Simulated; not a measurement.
Computed with an electronic-structure code on PBE0-D4/def2-TZVP structures; ΔE is electronic, products minus reactants. CCSD(T)/CBS adds triple-zeta CCSD(T) − MP2 to the extrapolated MP2 energy (def2 sets, frozen cores). This one scheme is used for every species. Functionals use def2-TZVPP. HSE06 is defined as in plane-wave codes. For Br outer-core shells are correlated without core-valence functions, which leaves a few kJ/mol of doubt a bond. Scalar relativity is left out up to krypton. One conformer a species, not always the lowest. Close contacts that the SMILES don't draw, and that count in the energies: Br···B 2.66 Å in `B[SiH](F)Br`.

Consider the formal exchange of groups at the Si–N bond: `N[SiH](F)Br` + BH₃ → `B[SiH](F)Br` + NH₃.

| level | ΔE (kJ/mol) | difference from CCSD(T)/CBS |
| --- | --- | --- |
| BLYP-D4 | 78.2 | -13.1 |
| r2SCAN-D4 | 79.4 | -11.9 |
| PBE0-D4 | 75.1 | -16.2 |
| r2SCANh-D4 | 82.8 | -8.5 |
| r2SCAN0-D4 | 87.7 | -3.6 |
| HSE06-D4 | 74.6 | -16.7 |
| PBE-QIDH | 89.9 | -1.4 |
| revPBE | 61.3 | -30.0 |
| BLYP | 77.5 | -13.8 |
| LC-ωPBE | 90.7 | -0.6 |
| HF/def2-SVP | 122.4 | 31.1 |
| CCSD(T)/def2-SVP | 89.2 | -2.1 |
| CCSD/def2-TZVPP | 96.5 | 5.2 |
| CCSD(T)/def2-TZVPP | 90.9 | -0.4 |
| HF/def2-QZVPP | 128.7 | 37.4 |
| CCSD/CBS(def2) | 96.9 | 5.6 |
| CCSD(T)/CBS | 91.3 | 0 |

What do rigid-rotor, harmonic-oscillator terms from PBE0-D4/def2-TZVP frequencies (298.15 K, 1 bar) make of the CCSD(T)/CBS value? (Estimate.)

Computed: ΔZPE = +7.0 kJ/mol, ΔH = +98.2 kJ/mol, ΔS = 9 J/(mol·K), ΔG = +95.5 kJ/mol.

Largest T1 diagnostic among the species: 0.011.

Leaving LDA and LC-ωPBE aside and taking each functional with its dispersion term where it has one, the values, not all of them listed here, spread over 43.6 kJ/mol, from PBE-D4 to BHLYP-D4. From r2SCAN to r2SCAN0 (25 % exact exchange), in def2-TZVPP and without D4, ΔE moves by +8.3 kJ/mol.

CCSD(T)/CBS has its own doubt, a few kJ/mol and more with outer-core shells, so smaller differences from it don't rank the levels.

Wall-clock times of runs on species here (4 to 7 atoms): HSE06-D4/def2-TZVPP single point, 0.45 s; BHLYP-D4/def2-TZVPP single point (4 runs), 0.4 to 4.3 s each; r2SCAN0-D4/def2-TZVPP single point (4 runs), 0.7 to 7.5 s each; PBE0-D4/def2-TZVP vibrational analysis (4 runs), 3.5 s to 2.3 min each. They ran on 2 threads of AMD EPYC 7R13 or Arm Neoverse V1 (where recorded). Some hosts were shared, and the program was a development build.
